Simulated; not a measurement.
Q: Neutral tennessine, configuration [Rn] 5f14 6d10 7s2 7p5 (a chosen configuration; the ground configuration is not known). Calculated with a radial shooting solver on a logarithmic mesh with Libxc functionals: Dirac Kohn-Sham, RPBE, spin-unpolarised, spherical densities, finite nucleus; open shells are shared between the two j in proportion to 2j + 1; Fermi nuclear charge, rms radius 6.13 fm (estimated from 0.836 A^(1/3) + 0.57 fm). Some entries of the table are withheld. Estimate them.

orbital,occ.,eigenvalue (eV),r(max) (bohr)
1s1/2,2,-216206.7,0.004635
2s1/2,2,-44942.20,0.03164
2p1/2,2,-44031.06,0.01977
2p3/2,4,-30005.36,0.03280
3s1/2,2,-12177.77,0.09198
3p1/2,2,-11683.45,(1)
3p3/2,4,-8265.269,(2)
3d3/2,4,-7444.342,0.08127
3d5/2,6,-6896.618,0.08720
4s1/2,2,-3566.360,0.2042
4p1/2,2,-3312.727,0.1979
4p3/2,4,-2324.223,0.2432
4d3/2,4,-1920.576,0.2292
4d5/2,6,-1769.528,0.2404
4f5/2,6,-1241.841,0.1952
4f7/2,8,-1196.756,0.1999
5s1/2,2,-974.5708,0.4048
5p1/2,2,(3),0.4062
5p3/2,4,(4),0.4896
5d3/2,4,-390.6327,0.5023
5d5/2,6,-350.7427,0.5246
6s1/2,2,-202.8900,0.7867
6p1/2,2,-157.2014,0.8168
5f5/2,6,(5),(6)
5f7/2,8,(7),(8)
6p3/2,4,-88.9239,1.003
6d3/2,4,-34.0328,1.149
6d5/2,6,-27.7959,1.213
7s1/2,2,-23.8982,1.685
7p1/2,1.66667,-12.4546,1.891
7p3/2,3.33333,-4.7071,2.572

A: 
(1) 3p1/2 r(max) (bohr): 0.08294
(2) 3p3/2 r(max) (bohr): 0.1080
(3) 5p1/2 eigenvalue (eV): -856.7424
(4) 5p3/2 eigenvalue (eV): -564.6125
(5) 5f5/2 eigenvalue (eV): -142.4451
(6) 5f5/2 r(max) (bohr): 0.5515
(7) 5f7/2 eigenvalue (eV): -133.3021
(8) 5f7/2 r(max) (bohr): 0.5631

Time and hardware: the run behind this took 0.26 s of wall time on one thread (processor not recorded).
